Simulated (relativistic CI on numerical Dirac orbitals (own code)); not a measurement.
**Inner-shell lines of Cs³⁴⁺**

These numbers are calculated, not measured: Dirac-Coulomb-Breit CI, KLI orbitals optimised for each configuration, QED by a radiative potential, unscaled Slater integrals (own radial code, finite nucleus).

Configuration list (outside the closed core 1s2 2s2 3s2 3p6): 2p⁶3d³, 2p⁵3d⁴, 2p⁵3d³4s. Levels of other configurations are missing.

The table holds the strongest lines. The upper levels have an inner-shell vacancy. Auger decay, open to those above the ionisation limit, is not computed, and radiative decays to configurations outside the model are missing too. Absolute energies can be off by a few tenths of a per cent, so close lines can change order. LS names give the leading component, which can be well under half, for lower levels too. Brackets number the levels in order of energy.

```
  λ (Å)                 Upper               Lower   A (s⁻¹)  gA (s⁻¹)
2.77237   2p⁵3d⁴ ²G°9/2 [123]   2p⁶3d³ ²G9/2 [16]  2.91e+14  2.91e+15
2.77153    2p⁵3d⁴ ⁴G°5/2 [51]    2p⁶3d³ ⁴F3/2 [1]  3.20e+14  1.92e+15
2.77116  2p⁵3d⁴ ²H°11/2 [112]  2p⁶3d³ ²H11/2 [12]  4.99e+14  5.99e+15
2.77115   2p⁵3d⁴ ²D°5/2 [134]   2p⁶3d³ ²D5/2 [19]  4.14e+14  2.48e+15
2.76944   2p⁵3d⁴ ²H°9/2 [104]    2p⁶3d³ ⁴F9/2 [9]  3.96e+14  3.96e+15
2.76909    2p⁵3d⁴ ²G°9/2 [89]    2p⁶3d³ ²G9/2 [5]  3.27e+14  3.27e+15
2.76827    2p⁵3d⁴ ⁴D°5/2 [88]    2p⁶3d³ ⁴F7/2 [3]  3.12e+14  1.87e+15
2.76783    2p⁵3d⁴ ⁴D°7/2 [92]    2p⁶3d³ ²G9/2 [5]  2.66e+14  2.13e+15
2.76578   2p⁵3d⁴ ²D°5/2 [130]   2p⁶3d³ ²F7/2 [15]  3.96e+14  2.37e+15
2.76536   2p⁵3d⁴ ²G°7/2 [115]    2p⁶3d³ ⁴F9/2 [9]  4.33e+14  3.47e+15
 2.7653   2p⁵3d⁴ ²G°9/2 [123]  2p⁶3d³ ²H11/2 [12]  2.08e+14  2.08e+15
 2.7635   2p⁵3d⁴ ²G°9/2 [126]  2p⁶3d³ ²H11/2 [12]  3.86e+14  3.86e+15
2.76284   2p⁵3d⁴ ²F°7/2 [132]   2p⁶3d³ ²G9/2 [16]  5.77e+14  4.62e+15
2.58625   2p⁵3d⁴ ⁴F°9/2 [142]    2p⁶3d³ ²G9/2 [5]  2.20e+14  2.20e+15
2.58124  2p⁵3d⁴ ²H°11/2 [167]  2p⁶3d³ ²H11/2 [12]  3.23e+14  3.87e+15
2.58077  2p⁵3d⁴ ²H°11/2 [180]   2p⁶3d³ ²G9/2 [16]  3.19e+14  3.83e+15
2.58063   2p⁵3d⁴ ²F°7/2 [196]   2p⁶3d³ ²D5/2 [19]  2.81e+14  2.25e+15
2.57919   2p⁵3d⁴ ²F°7/2 [184]   2p⁶3d³ ²G9/2 [16]  2.65e+14  2.12e+15
2.57918   2p⁵3d⁴ ⁴D°7/2 [151]    2p⁶3d³ ²G9/2 [5]  3.29e+14  2.63e+15
2.57912   2p⁵3d⁴ ²G°7/2 [162]    2p⁶3d³ ⁴F9/2 [9]  2.57e+14  2.06e+15
```

Cost: the calculation behind this took 0.81 s of wall time on one thread (processor not recorded).
